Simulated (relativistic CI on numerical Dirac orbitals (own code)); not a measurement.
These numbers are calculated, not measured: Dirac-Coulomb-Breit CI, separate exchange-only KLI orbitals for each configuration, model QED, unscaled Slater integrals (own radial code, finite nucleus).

Configuration list (outside the closed core [Ar] 3d10): 4s2.4p6.4d10.4f3, 4s2.4p6.4d9.4f4, 4s2.4p6.4d10.4f2.5s, 4s2.4p5.4d10.4f4, 4s2.4p6.4d10.4f.5s2, 4s2.4p6.4d10.4f2.5p, 4s2.4p4.4d10.4f5, 4s2.4p6.4d9.4f3.5s, 4s.4p6.4d10.4f4, 4s2.4p6.4d10.4f.5s.5p, 4s2.4p6.4d9.4f2.5s2, 4s2.4p6.4d10.4f2.5d, 4s2.4p6.4d9.4f3.5p, 4s2.4p6.4d10.4f.5s.5d, 4s2.4p6.4d10.4f.5p2, 4s2.4p6.4d10.4f2.5f, 4s2.4p6.4d10.4f2.5g, 4s2.4p6.4d10.4f.5p.5d, 4s2.4p5.4d10.4f3.5s, 4p6.4d10.4f5, 4s2.4p5.4d10.4f2.5s2, 4s2.4p6.4d10.4f2.6s, 4s2.4p6.4d10.4f.5d2, 4s2.4p6.4d10.4f2.6p, 4s2.4p6.4d10.4f2.6d, 4s2.4p6.4d10.4f2.6g, 4s.4p6.4d10.4f2.5s2, 4s2.4p6.4d10.4f2.7s, 4p6.4d10.4f4.5s. Levels of other configurations are missing.

At this charge energies of transitions that change n are usually good to better than 1 %, and those within a shell (Δn = 0) to a few per cent.

Outline of the computed level scheme of Og LXX. Lowest level of each configuration: 4s2.4p6.4d10.4f3 4I°_9/2 at 0.000 eV; 4s2.4p6.4d9.4f4 4H_9/2 at 436.078 eV.

Some strong electric-dipole decays among the lowest 45 levels: 4s2.4p6.4d9.4f4 4H_9/2 → 4s2.4p6.4d10.4f3 4I°_9/2 (1.5e+10 s⁻¹); 4s2.4p6.4d9.4f4 4G_5/2 → 4s2.4p6.4d10.4f3 2D°_3/2 (9.2e+09 s⁻¹); 4s2.4p6.4d9.4f4 4H_7/2 → 4s2.4p6.4d10.4f3 4I°_9/2 (7.6e+09 s⁻¹); 4s2.4p6.4d9.4f4 4I_11/2 → 4s2.4p6.4d10.4f3 4I°_9/2 (6.9e+09 s⁻¹); 4s2.4p6.4d9.4f4 4H_7/2 → 4s2.4p6.4d10.4f3 2F°_5/2 (6.4e+09 s⁻¹).

LS names give the leading component of a level, which can be under half, so a name can repeat, a term be missing and a line seem to break the LS rules.

Time and hardware: the calculation behind this needed 12 s of wall time on one thread (processor not recorded).
